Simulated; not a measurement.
Computed with an electronic-structure code on PBE0-D4/def2-TZVP structures; ΔE is electronic, products minus reactants. CCSD(T)/CBS is the MP2 limit (def2-TZVPP, def2-QZVPP) plus CCSD(T) − MP2 in def2-TZVPP, frozen cores. DFT in def2-TZVPP. B3LYP here is the variant with VWN-RPA as its local correlation; programs differ in this. One conformer a species, not always the lowest.

Consider the redistribution: `CN(C)[Si](O)(O)O` + `C=C[SiH2]S` → `C=C[Si](O)(O)O` + `CN(C)[SiH2]S`.

Is it downhill or uphill in electronic energy at CCSD(T)/CBS, and by how much? (An estimate is asked.)

Computed: Uphill: ΔE = +4.3 kJ/mol.

What do these levels give: B3LYP-D4, r2SCAN, PBE0, B3LYP, MP2/def2-TZVPP, CCSD/def2-TZVPP, CCSD(T)/def2-TZVPP, HF/def2-QZVPP, MP2/def2-QZVPP, SCS-MP2/def2-QZVPP, HF/CBS(def2), CCSD/CBS(def2)? (Estimate.)

The program gave: B3LYP-D4 3.1, r2SCAN 4.5, PBE0 4.6, B3LYP 2.8, MP2/def2-TZVPP 3.7, CCSD/def2-TZVPP 4.9, CCSD(T)/def2-TZVPP 4.5, HF/def2-QZVPP 5.0, MP2/def2-QZVPP 3.6, SCS-MP2/def2-QZVPP 3.5, HF/CBS(def2) 5.0, CCSD/CBS(def2) 4.7 kJ/mol.

Largest T1 diagnostic among the species: 0.012.

Wall times of runs on species here: CCSD(T)/def2-TZVPP single point (4 runs), 29 s to 14 min each. They ran on 2 to 4 threads of various AMD EPYC and Arm Neoverse processors, plus one NVIDIA H100 GPU for one of the runs. Shared hosts and GPUs; development build.
